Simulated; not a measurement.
Harmonic frequencies (cm⁻¹) at PBE0-D4/def2-TZVP from the program: 152, 166, 239, 248, 282, 287, 329, 345, 371, 417, 456, 482, 780, 783, 848, 862, 940, 957, 1570, 1570, 1578, 3610, 3612, 3614, 3712, 3714, 3714.

Each molecule was computed in one conformer, which needn't be the lowest.

Which molecule is it?
A. `CO[SiH](N)F`
B. `[SiH3]O[SiH](Cl)Cl`
C. `N[Si](N)(N)Br`
D. `C=C[SiH2]N`

C.

Wall-clock times of runs on species here: PBE0-D4/def2-TZVP vibrational analysis (4 runs), 87 s to 5.3 min each. They ran on 2 to 4 threads of Arm Neoverse V2 (where recorded). Some shared hosts; development build.
